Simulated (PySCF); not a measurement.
Al(Cl)2(Me)(OMe2) (C₃H₉AlCl₂O), SMILES O(C)C.[CH3][Al]([Cl])[Cl] (of its parts, which are bonded in the computed structure), neutral, multiplicity 1.

Coordinates come from a PBE-D3(BJ)/def2-SVP optimisation.

Computed with ωB97X/def2-TZVP run with PySCF.

Symmetry labels are those of the subgroup Cs that the program uses (full group Cs).

Computed valence orbital energies around the gap with their symmetry:
```tsv
orbital	symmetry	energy (eV)
HOMO−7	A'	-13.21
HOMO−6	A'	-12.41
HOMO−5	A"	-12.17
HOMO−4	A'	-11.57
HOMO−3	A'	-11.31
HOMO−2	A"	-11.01
HOMO−1	A"	-10.77
HOMO	A'	-10.36
LUMO	A'	2.20
LUMO+1	A'	2.93
LUMO+2	A'	3.09
LUMO+3	A"	3.53
```
